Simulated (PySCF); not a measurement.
Predicted microwave data (PBE0/pcSseg-1 in PySCF (dipole) on a GFN2-xTB geometry, gas phase) for one isomer of C7H8N2O:

| Property | Result |
| --- | --- |
| Rotational constants | A = 3211, B = 819.0, C = 688.4 MHz |
| Dipole components | \|μa\| = 0.38 D, \|μb\| = 0.74 D, \|μc\| = 0.39 D |
| Inertial defect | -40.40 u·Å² |
| κ | -0.90 |

Task: Which candidate fits, each taken in the one conformer that was computed?
A. `[CH3:1][C:2](=[O:3])[c:4]1[cH:5][c:6]([CH3:7])[cH:8][n:9][n:10]1` with C1–C2–C4–C5 180°
B. `[CH3:1][C:2](=[O:3])[c:4]1[cH:5][cH:6][n:7][n:8][c:9]1[CH3:10]` with C1–C2–C4–C5 32°
C. `[CH2:1]=[CH:2][c:3]1[n:4][n:5][c:6]([CH:7]2[CH2:8][CH2:9]2)[o:10]1` with C1–C2–C3–N4 2°, N5–C6–C7–C8 -36°
D. `[CH3:1][C@@H:2]1[CH:3]=[C:4]([C:5]#[N:6])[CH2:7][N:8]1[CH:9]=[O:10]` with C7–N8–C9–O10 177°

Result: D. It is C[C@@H]1C=C(C#N)CN1C=O, an asymmetric top, point group C1. The candidates at the same level (rigid rotor, commonest isotopes):

```tsv
SMILES	A (MHz)	B (MHz)	C (MHz)	μa (D)	μb (D)	μc (D)	Δ (u·Å²)	point group	rotor
CC(=O)c1cc(C)cnn1	2742	972.6	724.3	3.02	1.27	0.05	-6.20	–	asymmetric top
C[C@@H]1C=C(C#N)CN1C=O	3211	819.0	688.4	0.38	0.74	0.39	-40.40	C1	asymmetric top
C=Cc1nnc(C2CC2)o1	5584	706.3	659.2	0.60	2.99	0.03	-39.36	near Cs	near-prolate asymmetric top
CC(=O)c1ccnnc1C	2292	1200	823.0	2.41	3.50	0.82	-27.53	C1	asymmetric top
```

`CC(=O)c1cc(C)cnn1` has B 19 % too high; `CC(=O)c1ccnnc1C` has B 47 % too high; `C=Cc1nnc(C2CC2)o1` has A 74 % too high. No structure here is proved a minimum.

Timing: 4 timed runs behind this (PBE0/pcSseg-1 NMR shielding; inputs of 18 atoms) took 34 s to 1.7 min of wall time each, on one thread of Arm Neoverse V1 (where recorded). Some hosts were shared with other jobs.
